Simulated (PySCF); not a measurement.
CBr3, doublet (typed; the unrestricted solution is spin-contaminated), at a GFN2-xTB geometry, with bond 3-2 at 3.0 times its length.

The PySCF input:
```python
from pyscf import gto, scf

mol = gto.Mole()
mol.atom = '''
    Br   -0.90210057    1.60547864    0.00874749
    C    -0.00024609   -0.00644433    0.35123384
    Br   -2.81716353   -4.73698734   -0.85182298
    Br    1.84136133   -0.02108190   -0.01917391
'''
mol.basis = 'sto-3g'
mol.spin = 1
mol.verbose = 4
mol.build()

mf = scf.UHF(mol)
mf.kernel()
mo_i, mo_e, stable_i, stable_e = mf.stability(internal=True, external=True, return_status=True, nroots=6, tol=1e-6)
print('internally stable:', stable_i, ' externally stable:', stable_e)
if not stable_i:
    umf = mf.copy()
    umf.scf_summary = {}
    umf.kernel(umf.make_rdm1(mo_i, mf.mo_occ))
mf.analyze()
```

Q: What HOMO energy does PySCF with HF/STO-3G give?

A: -7.57 eV

Q: Estimate the number of basis functions that HF/STO-3G returns for this input.

A: 59

These values belong to the state on which the SCF converged, which isn't shown to be the lowest.
